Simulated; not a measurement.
The gradient vanishes at this geometry of CH5NSi2 (point group C1).

```xyz
9

Si    -1.3347     0.2846     0.0054
Si     1.8621     0.0668    -0.3001
N      1.0594    -1.2912    -0.6605
C      0.3147    -0.4545     0.4715
H     -1.8448     1.1368     1.1160
H     -2.3349    -0.7792    -0.2795
H     -1.1607     1.1272    -1.2089
H      3.0849     0.8367    -0.5996
H      0.3542    -0.9273     1.4556
```
Charge 0, spin multiplicity 1.

### Question
Minimum or saddle, according to PBE0-D3(BJ)/def2-TZVP, restricted?

### Answer
Minimum. Modes (cm⁻¹): 125, 151, 219, 300, 369, 550 (the lowest ones). The finite-difference Hessian keeps the D3 coordination weights fixed. Another start of this set ends 101.7 kcal/mol lower at this level (bonds 3 C–H, 1 C–Si, 2 H–Si, 2 N–Si; Cs).
